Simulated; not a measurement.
Reactions of CH₆BBrOSi (`BOC[SiH2]Br`).

Computed with an electronic-structure code on PBE0-D4/def2-TZVP structures; ΔE is electronic, products minus reactants. CBS: MP2 limit from def2 TZ/QZ plus the TZ coupled-cluster correction, frozen cores. This one scheme is used for every species. Functionals use def2-TZVPP. For Br, Se outer-core shells are correlated without core-valence functions, which leaves a few kJ/mol of doubt a bond. Scalar relativity is left out up to krypton. One conformer a species, not always the lowest.

```tsv
reaction	ωB97M-V (kJ/mol)	ωB97X-V (kJ/mol)	CCSD(T)/CBS(def2) (kJ/mol)
`BOC[SiH2]Br` + H₂O → `OC[SiH2]Br` + `BO`	2	2	8
`BOC[SiH2]Br` + H₂ → `[SiH3]Br` + `BOC`	-30	-33	-30
`BOC[SiH2]Br` + H₂Se → `[SeH][SiH2]Br` + `BOC`	-72	-72	-76
`BOC[SiH2]Br` + `BO` → `BO[SiH2]Br` + `BOC`	-99	-100	-102
`BOC[SiH2]Br` + `OCF` → `OC(F)[SiH2]Br` + `BOC`	14	14	16
`BOC[SiH2]Br` + silanol → `[SiH3]O[SiH2]Br` + `BOC`	-129	-130	-131
`BOC[SiH2]Br` + `C=C=CN` → `BNC=C=C` + `OC[SiH2]Br`	-6	-4	-7
`BOC[SiH2]Br` + H₂O → `BOCO` + `[SiH3]Br`	40	34	47
`BOC[SiH2]Br` + `NC(=O)S` → `BNC(=O)S` + `OC[SiH2]Br`	22	23	21
`BOC[SiH2]Br` + `C[SiH2]N[SiH3]` → `BN([SiH3])[SiH2]C` + `OC[SiH2]Br`	19	21	19
```

Largest T1 diagnostic: 0.016, for `BNC(=O)S`.

Wall times of runs on species here: PBE0-D4/def2-TZVP vibrational analysis (19 runs), 0.15 s to 3.3 min each. They ran on 2 to 4 threads of various AMD EPYC, Arm Neoverse and Intel Xeon processors (where recorded), plus one NVIDIA H100 GPU for 2 of the runs. Some shared hosts and GPUs; development build.
